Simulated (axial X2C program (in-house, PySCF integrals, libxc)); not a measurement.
**Spin–orbit effects down a group: molecules with Na (ions), PBE0**

Computed with an axial X2C code built on PySCF integrals, spin-free (one-electron X2C) or two-component (2c: spin–orbit coupling with atomic mean-field Coulomb and Gaunt terms, which also bring small scalar terms), in Dyall basis sets with cores contracted in-house; open shells are unrestricted.

Basis sets: Cs dyall-cv3z, Fr dyall-cv3z, H dyall-v3z, K dyall-cv3z, Li dyall-cv3z, Na dyall-cv3z, Rb dyall-cv3z.

| molecule | spin-free state | Re (Å) | ωe (cm⁻¹) | De (eV) | 2c state | Re 2c (Å) | ωe 2c (cm⁻¹) | De 2c (eV) |
| --- | --- | --- | --- | --- | --- | --- | --- | --- |
| NaH⁺ | M_S = 1/2, Λ = 0 | 2.592 | 321.3 | 0.09 | Ω = 1/2 | 2.592 | 321.3 | 0.09 |
| LiNa⁺ | M_S = 1/2, Λ = 0 | 3.376 | 181.5 | 1.03 | Ω = 1/2 | 3.376 | 181.5 | 1.03 |
| NaK⁺ | M_S = 1/2, Λ = 0 | 4.104 | 85.8 | 0.59 | Ω = 1/2 | 4.104 | 85.8 | 0.59 |
| NaRb⁺ | M_S = 1/2, Λ = 0 | 4.266 | 72.9 | 0.51 | Ω = 1/2 | 4.266 | 72.9 | 0.51 |
| NaCs⁺ | M_S = 1/2, Λ = 0 | 4.483 | 65.3 | 0.41 | Ω = 1/2 | 4.481 | 65.4 | 0.41 |
| NaFr⁺ | M_S = 1/2, Λ = 0 | 4.497 | 64.2 | 0.42 | Ω = 1/2 | 4.480 | 64.7 | 0.43 |

(1) Work out the shifts from the spin-free to the two-component result.

Fragments in 2c: Na+ + H, Na+ + Li, K+ + Na, Rb+ + Na, Cs+ + Na, Fr+ + Na. Each entry is the lowest single determinant of a limited PBE0 search at one distance. De goes to single-determinant-based atoms at the same level (for ions the charge split of lowest energy) and is withheld (n/a) where an atom does not fit its ground term or J level. Main or longest-lived isotopes.

Results:

(1) 

```tsv
molecule	2c state	ΔRe (Å)	Δωe (cm⁻¹)	ΔDe (eV)
NaH⁺	Ω = 1/2	0.000	0.0	0.00
LiNa⁺	Ω = 1/2	0.000	0.0	0.00
NaK⁺	Ω = 1/2	0.000	0.0	0.00
NaRb⁺	Ω = 1/2	0.000	0.0	0.00
NaCs⁺	Ω = 1/2	-0.002	0.1	0.00
NaFr⁺	Ω = 1/2	-0.017	0.5	0.01
```

Shifts of one unit in the last digit are rounding.

Run times: 12 timed runs behind this (inputs of 2 atoms) needed 0.79 to 12 s of wall time each (median 3.9 s), on one thread of various Arm Neoverse and Intel Xeon processors. The hosts were shared with other jobs.
